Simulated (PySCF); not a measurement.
Electron correlation in Cm⁵⁴⁺ (curium, charge +54)

[Kr] 4d6, high-spin 5D determinant. Computed with PySCF 2.14 in an even-tempered Gaussian basis (18 s from 7.7 bohr⁻², ratio 2.5; 14 p from 10 bohr⁻², ratio 2.5; 8 d from 10 bohr⁻², ratio 2.5; 4 f from 45 bohr⁻², ratio 2.7; 3 g from 67 bohr⁻², ratio 2.7), with scalar relativity by spin-free X2C-1e. Frozen: [Ar] 3d10; 14 electrons correlated; the 36 highest virtual orbitals of each spin left out.

MP2 pair energies summed by pair of shells (mhartree):

```tsv
pair	energy	share (%)
4p-4d	-135.34	45.2
4d-4d	-61.23	20.4
4p-4p	-54.10	18.1
4s-4p	-23.60	7.9
4s-4d	-22.16	7.4
4s-4s	-3.25	1.1
```

Total MP2 correlation energy: -299.68 mhartree.

At this charge the one-electron X2C treatment keeps the bare 1/r₁₂, with no two-electron picture change or Breit term. The effect here is smaller than on the frozen 1s shell; and a scalar Hamiltonian misses the large spin-orbit splitting of the p shells, which matters for ns² → np² pairs.

Spin-orbit coupling is strong in this species, so the high-spin LS determinant is a model state.
